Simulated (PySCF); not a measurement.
# Bonding in `FB(F)c1cccc(F)c1`

C₆H₄BF₃.
SMILES with atom numbers: `[F:1][B:2]([F:3])[c:4]1[cH:5][cH:6][cH:7][c:8]([F:9])[cH:10]1` (hydrogens: H11 on C5; H12 on C6; H13 on C7; H14 on C10)

Structure used (PBE0-D3(BJ)/def2-SVP), in Å, numbered top down from 1:
```
atom  x, y, z in Å
F1     0.5710   -3.2487   -0.0993
B2     0.4721   -2.1930   -0.8880
F3     0.6458   -2.3921   -2.1823
C4     0.1676   -0.7808   -0.3272
C5     0.0737    0.3232   -1.1890
C6    -0.1981    1.5921   -0.6838
C7    -0.3802    1.7774    0.6856
C8    -0.2864    0.6791    1.5344
F9    -0.4614    0.8562    2.8416
C10   -0.0159   -0.5924    1.0504
H11    0.2163    0.1813   -2.2625
H12   -0.2696    2.4493   -1.3571
H13   -0.5942    2.7604    1.1099
H14    0.0494   -1.4275    1.7508
```

Bond orders from the PBE0/pcSseg-1 density (PySCF). Isolated species at its PBE0-D3(BJ)/def2-SVP geometry, gas phase.

(1) How far do the computed orders between heavy atoms stray from the drawn ones?

(2) Give the Mayer order of every bond, beside its length.

Answers

(1) The largest departure is 0.130, at C10–C4 (drawn aromatic, 1.370), counting aromatic bonds as 1.5. Drawn single, order above 1.12: F1–B2 (1.121) and B2–F3 (1.121). The bonds drawn aromatic range from 1.37 to 1.44.

(2) 
```tsv
bond	drawn as	length (Å)	Mayer order
F1–B2	single	1.321	1.121
B2–F3	single	1.321	1.121
B2–C4	single	1.550	0.937
C4–C5	aromatic	1.404	1.406
C5–C6	aromatic	1.393	1.442
C6–C7	aromatic	1.394	1.405
C7–C8	aromatic	1.391	1.417
C8–F9	single	1.331	0.898
C8–C10	aromatic	1.387	1.432
C10–C4	aromatic	1.402	1.370
C5–H11	single	1.092	0.967
C6–H12	single	1.092	0.960
C7–H13	single	1.092	0.946
C10–H14	single	1.092	0.953
```

Bonds between the same two heavy elements. B–F: all 2 within 0.02 of one another (1.121 to 1.121). C–C: lowest C10–C4 (1.370, 1.402 Å), highest C5–C6 (1.442, 1.393 Å).

Q: Sum the orders of all bonds at each heavy atom with more than one neighbour and set the sums beside the valence in the SMILES.

A: B2 3.179 (drawn 3), C4 3.713 (drawn 4), C5 3.815 (drawn 4), C6 3.807 (drawn 4), C7 3.768 (drawn 4), C8 3.747 (drawn 4), C10 3.755 (drawn 4). Orders between atoms that aren't bonded are not in these sums.

Mayer orders depend on the basis set.

These values come from a run that also computed NMR shieldings. Hardware: one thread, Arm Neoverse V1 (aarch64), no GPU, shared host with 32 logical CPUs at a one-minute load of 11. Cost: 32 s wall (grids of density and orbitals included), 1.0 GiB resident at most.
